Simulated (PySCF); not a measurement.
**A survey of ¹⁷O NMR shifts**

Theoretical values (PySCF 2.14): GFN2-xTB structure, σ from GIAO-PBE0/pcSseg-1. A single conformation, rapidly exchanging positions averaged, no solvent model, non-relativistic Hamiltonian.

Shieldings were converted by a linear fit to measured shifts: ¹⁷O: δ = 266.70 − 0.911σ (rms 10.7 ppm, 155 shifts, 12.2 ppm with the 3 outliers that the fit left out vs liquid water, solution or neat liquid). Occasional misses reach two or three times the rms, and more in compound classes unlike the fitted ones.

**Question.** Give the ¹⁷O shifts of `C/C(C=O)=N/[SiH2]O[SiH3]`, `N[Si@H]([SiH3])C(=O)CC=O`, `O[SiH2]c1ccccn1`, `CO[SiH2]C1=C[C@@H]1C#N`, `C#CC(=C)NC(=O)[SiH3]`, `C[SiH2]SC(=C=O)C=O`.

**Answer.** 
```csv
compound,environment,δ (ppm)
[CH3:1]/[C:2]([CH:3]=[O:4])=[N:5]/[SiH2:6][O:7][SiH3:8],O4: aldehyde oxygen,609.3
[CH3:1]/[C:2]([CH:3]=[O:4])=[N:5]/[SiH2:6][O:7][SiH3:8],O7: oxygen bonded to 2 Si,0.3
[NH2:1][Si@H:2]([SiH3:3])[C:4](=[O:5])[CH2:6][CH:7]=[O:8],O5: carbonyl oxygen,754.3
[NH2:1][Si@H:2]([SiH3:3])[C:4](=[O:5])[CH2:6][CH:7]=[O:8],O8: aldehyde oxygen,597.1
O[SiH2]c1ccccn1,"oxygen bonded to Si, H",-43.1
CO[SiH2]C1=C[C@@H]1C#N,"oxygen bonded to C, Si",-36.6
C#CC(=C)NC(=O)[SiH3],amide-type carbonyl oxygen,449.9
[CH3:1][SiH2:2][S:3][C:4](=[C:5]=[O:6])[CH:7]=[O:8],O8: aldehyde oxygen,480.6
[CH3:1][SiH2:2][S:3][C:4](=[C:5]=[O:6])[CH:7]=[O:8],O6: carbonyl oxygen,336.2
```

In solution the two oxygens of a carboxylic acid give one averaged line by proton exchange, and hydrogen bonding shields acid and N–H amide carbonyl oxygens by tens of ppm; neither is in these numbers.

Run times: 6 timed runs behind this (PBE0/pcSseg-1 NMR shielding; inputs of 14 to 17 atoms) took 32 to 67 s of wall time each (median 48 s), on one thread of various Arm Neoverse processors. The hosts were shared, so the times are rough.
